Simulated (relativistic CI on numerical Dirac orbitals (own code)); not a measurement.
## Inner-shell lines of Th LXXIII

Computed by Dirac-Coulomb-Breit CI, KLI orbitals optimised for each configuration, a model potential for QED, unscaled Slater integrals (own radial code, finite nucleus).

Configurations in the expansion (outside the closed core 1s2 2s2 3s2 3p6): 2p6, 2p5 3d, 2p5 4s, 2p5 4d. Levels of other configurations are missing.

The table holds the strongest lines. The upper levels have an inner-shell vacancy. Auger decay, open to those above the ionisation limit, is not computed, and radiative decays to configurations outside the model are missing too. Absolute energies can be off by a few tenths of a per cent, so close lines can change order. LS names give the leading component, which can be well under half, for lower levels too. Brackets number the levels in order of energy.

```csv
E (eV),Upper,Lower,A (s⁻¹),gA (s⁻¹)
13353.5,2p5 3d 3P°_1 [4],2p6 1S_0 [1],3.19e+14,9.58e+14
13599.1,2p5 3d 1P°_1 [9],2p6 1S_0 [1],5.77e+15,1.73e+16
16823.1,2p5 3d 3D°_1 [11],2p6 1S_0 [1],3.30e+15,9.89e+15
16833.0,2p5 4s 1P°_1 [13],2p6 1S_0 [1],4.75e+14,1.42e+15
17438.4,2p5 4d 3P°_1 [18],2p6 1S_0 [1],1.05e+14,3.15e+14
17532.3,2p5 4d 1P°_1 [23],2p6 1S_0 [1],2.07e+15,6.21e+15
20279.9,2p5 4s 3P°_1 [25],2p6 1S_0 [1],3.66e+13,1.10e+14
20898.9,2p5 4d 3D°_1 [27],2p6 1S_0 [1],1.35e+15,4.05e+15
```

Time and hardware: the calculation behind this took 0.1 s on one thread (processor not recorded).
